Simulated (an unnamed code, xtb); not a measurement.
# CH3F2Si−: which of two conformers lies lower

We compare I, `[CH2-][SiH](F)F`, a singlet, with II, `[CH2-][SiH](F)F`, a singlet. Both are isolated ions in the gas phase, relaxed with PBE0-D3(BJ)/def2-SVPD.

I (Å):

| atom | x (Å) | y (Å) | z (Å) |
| --- | --- | --- | --- |
| C | -1.0148 | 1.1549 | 0.4419 |
| F | 1.2401 | -0.5065 | -0.5033 |
| F | -0.9863 | -1.3997 | -1.0420 |
| Si | -0.3152 | -0.4030 | 0.1417 |
| H | -0.2433 | -1.3028 | 1.3413 |
| H | -1.1611 | 1.9551 | -0.2890 |
| H | -1.3444 | 1.3752 | 1.4630 |

II (Å):

```xyz
7

C    -0.1186   -0.8331    0.6527
F     0.5315    1.8317    1.4598
F     2.4365    0.3991    0.2907
Si    0.7750    0.6221    0.3245
H     0.1928   -1.7976    0.2385
H    -1.1353   -0.7978    1.0571
H     0.6820    1.5029   -0.9071
```

Estimate which is lower in electronic energy at CCSD(T)/def2-SVPD + ΔMP2/def2-TZVPPD, and by roughly how much.

The CCSD(T)/def2-SVPD + ΔMP2/def2-TZVPPD calculation puts structure I lower, by 1.93 kcal/mol.

The same difference at several levels:

```csv
level,geometry,E(II) − E(I) (kcal/mol),departure from the last row (kcal/mol),"job, with rough time for the two"
PBE0-D3(BJ)/def2-SVPD,PBE0-D3(BJ)/def2-SVPD,+2.30,+0.37,"optimisation, 36 s"
HF/def2-SVPD,PBE0-D3(BJ)/def2-SVPD,+2.24,+0.31,part of the CCSD(T) run
MP2/def2-SVPD,PBE0-D3(BJ)/def2-SVPD,+2.52,+0.59,part of the CCSD(T) run
CCSD(T)/def2-SVPD,PBE0-D3(BJ)/def2-SVPD,+2.58,+0.64,single point
CCSD(T)/def2-SVPD + ΔMP2/def2-TZVPPD,PBE0-D3(BJ)/def2-SVPD,+1.93,,"single point, 20 s"
```

The levels shown agree on the order. The largest departure from CCSD(T)/def2-SVPD + ΔMP2/def2-TZVPPD is that of CCSD(T)/def2-SVPD, 0.64 kcal/mol. Levels run at GFN2-xTB geometries aren't shown. The last row adds to CCSD(T) the change of the MP2 difference between the two basis sets, here −0.64 kcal/mol.

With harmonic frequencies from PBE0-D3(BJ)/def2-SVPD (ideal gas, rigid rotor, one conformer each, 298.15 K, 1 atm): on the last row, ΔE + ΔZPE = +1.76 kcal/mol. A mode under 50 cm⁻¹ makes harmonic enthalpies and free energies unreliable, so none is given.

The correlated steps freeze 8 core orbitals. Run with the unnamed code; the last row on 2 threads of Intel(R) Xeon(R) Platinum 8488C (Sapphire Rapids) on a shared host.
